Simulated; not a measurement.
Reactions of `N[SiH](F)[Si](N)(O)O`.

Isolated molecules relaxed with PBE0-D4/def2-TZVP; ΔE leaves out vibrations. CCSD(T)/CBS is the MP2 limit (def2-TZVPP, def2-QZVPP) plus CCSD(T) − MP2 in def2-TZVPP, frozen cores. This one scheme is used for every species, atoms too. DFT in def2-TZVPP. Open shells (•) are unrestricted, without spin–orbit coupling. Spin–orbit coupling would lower the free atoms: a little for F, O, Si. One conformer a species, not always the lowest.

```csv
reaction,CCSD/CBS(def2) (kJ/mol),ωB97X-V (kJ/mol)
`N[SiH](F)[Si](N)(O)O` + `N[SiH](F)S` → `N[Si@@H](F)S[Si@@H](N)F` + `N[SiH](O)O`,-89,-83
`N[SiH](F)[Si](N)(O)O` → `N[SiH](N)F` + `O[Si]O`,111,123
`N[SiH](F)[Si](N)(O)O` + `CN[Si](N)(F)F` → `CN([Si](N)(O)O)[Si](N)(F)F` + `N[SiH2]F`,-87,-84
`N[SiH](F)[Si](N)(O)O` → `N[Si](N)(O)O` + `F[SiH]`,181,198
`N[SiH](F)[Si](N)(O)O` + H–F → `N[Si](O)(O)F` + `N[SiH2]F`,-186,-180
`N[SiH](F)[Si](N)(O)O` → F• + 7 H• + 2 N• + 2 O• + 2 Si•,5263,5347
`N[SiH](F)[Si](N)(O)O` + `N[SiH](O)S` → `N[Si@H](F)S[Si@@H](N)O` + `N[SiH](O)O`,-96,-92
`N[SiH](F)[Si](N)(O)O` + `C[SiH3]` → `N[SiH](F)C[SiH3]` + `N[SiH](O)O`,-31,-25
`N[SiH](F)[Si](N)(O)O` + H₂ → `N[SiH](O)O` + `N[SiH2]F`,-42,-33
`N[SiH](F)[Si](N)(O)O` + CH₃OH → `CO[Si](N)(O)O` + `N[SiH2]F`,-142,-134
```

Task: Give the CCSD(T)/CBS values in the same order. (Best estimate.)

Result: the program gave: -89, 113, -87, 186, -180, 5347, -99, -30, -36, -138 kJ/mol.

Largest T1 diagnostic: 0.015, for `F[SiH]`.

Wall times of runs on species here (2 to 19 atoms): PBE0-D4/def2-TZVPP single point (20 runs), 0.05 to 19 s each on 2 to 4 threads, plus one NVIDIA H100 GPU for 5 of the runs; PBE0-D4/def2-TZVP vibrational analysis (14 runs), 0.15 s to 3.3 min each on 2 to 4 threads, plus one NVIDIA H100 GPU for one of the runs. They ran on various AMD EPYC, Arm Neoverse and Intel Xeon processors (where recorded). Some hosts and some GPUs were shared with other jobs. The program was a development build.
